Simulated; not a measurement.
Reactions of C$_{8}$H$_{10}$O (`Cc1cccc(O)c1C`).

Computed with an electronic-structure code on PBE0-D4/def2-TZVP structures; ΔE is electronic, products minus reactants. CBS: MP2 limit from def2 TZ/QZ plus the TZ coupled-cluster correction, frozen cores. This one scheme is used for every species. DFT in def2-TZVPP. Each species was taken in one conformer, which may not be the lowest.

```json
{"reaction": "`Cc1cccc(O)c1C` → `Cc1ccc(O)cc1C`", "CCSD(T)/CBS(def2) (kJ/mol)": "?"}
{"reaction": "`Cc1cccc(O)c1C` + `OC1C=C1` → `CC1(O)C=C1` + `Cc1ccccc1O`", "CCSD(T)/CBS(def2) (kJ/mol)": "-13"}
{"reaction": "`Cc1cccc(O)c1C` + `[NH2][AlH2]` → `C[NH][AlH2]` + `Cc1cccc(O)c1`", "CCSD(T)/CBS(def2) (kJ/mol)": "51"}
{"reaction": "`Cc1cccc(O)c1C` → `Cc1cc(C)cc(O)c1`", "CCSD(T)/CBS(def2) (kJ/mol)": "-2"}
```

Q: Fill in the missing values. (Best estimate.)

A: The calculation gave: `Cc1cccc(O)c1C` → `Cc1ccc(O)cc1C`: -1.3 kJ/mol.

Largest T1 diagnostic: 0.012, for `C[NH][AlH2]`.

Wall times of runs on species here: PBE0-D4/def2-TZVP vibrational analysis (6 runs), 46 s to 3.3 min each. They ran on 2 to 4 threads of various AMD EPYC, Arm Neoverse and Intel Xeon processors (where recorded), plus one NVIDIA H100 GPU for 2 of the runs. Some shared hosts and GPUs; development build.
